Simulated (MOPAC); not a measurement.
MOPAC input (MNDO):

```
MNDO PRECISE GNORM=0.05 LET XYZ GEO-OK AUX(PRECISION=9) THREADS=1
ClCs

Cs   -0.00000000 1   -0.00000000 1   -0.69879300 1
Cl    0.00000000 1    0.00000000 1    2.26080100 1
```

From the output:

```
                                                       MOPAC v23.2.5 Linux

          FINAL HEAT OF FORMATION =        -67.24121 KCAL/MOL =    -281.33723 KJ/MOL

          COSMO AREA              =        206.51 SQUARE ANGSTROMS
          COSMO VOLUME            =        275.36 CUBIC ANGSTROMS

          GRADIENT NORM           =          0.00864          =       0.00611 PER ATOM
          IONIZATION POTENTIAL    =          8.582521 EV
          HOMO LUMO ENERGIES (EV) =         -8.583  1.024
          NO. OF FILLED LEVELS    =          4
          MOLECULAR WEIGHT        =        168.3584         POINT GROUP:  C*v

          MOLECULAR DIMENSIONS (Angstroms)

            Atom       Atom       Distance
           Cl     2   Cs     1     2.91220
           Cl     2   Cs     1     0.00000
           Cl     2   Cs     1     0.00000

          SCF CALCULATIONS        =          5

   ATOM   CHEMICAL          X               Y               Z
  NUMBER   SYMBOL      (ANGSTROMS)     (ANGSTROMS)     (ANGSTROMS)

     1      Cs          0.00000000  *   0.00000000  *  -0.67509461  *
     2      Cl         -0.00000000  *  -0.00000000  *   2.23710261  *

                             CARTESIAN COORDINATES

   1   Cs        0.000000000     0.000000000    -0.675094606
   2   Cl       -0.000000000    -0.000000000     2.237102606

           Empirical Formula: Cs Cl  =     2 atoms

      MOLECULAR POINT GROUP   :   C*v

                  EIGENVALUES
 -18.76785  -8.71577  -8.58252  -8.58252   1.02447   2.12705   2.12705   2.53761

              NET ATOMIC CHARGES AND DIPOLE CONTRIBUTIONS

  ATOM NO.   TYPE          CHARGE      No. of ELECS.   s-Pop       p-Pop
    1         Cs           0.912098        0.0879     0.00042     0.08748
    2         Cl          -0.912098        7.9121     1.97921     5.93289
 DIPOLE           X         Y         Z       TOTAL
 POINT-CHG.     0.000     0.000   -12.758    12.758
 HYBRID        -0.000     0.000     0.009     0.009
 SUM           -0.000     0.000   -12.749    12.749

          ATOMIC ORBITAL ELECTRON POPULATIONS

     Atom    s        px        py        pz
    1 Cs   0.00042   0.03303   0.03303   0.02143
    2 Cl   1.97921   1.96697   1.96697   1.99895

 **********************
 *                    *
 * JOB ENDED NORMALLY *
 *                    *
 **********************

 == MOPAC DONE ==
```

The geometry given is a B3LYP-D3(BJ)/def2-TZVP minimum.
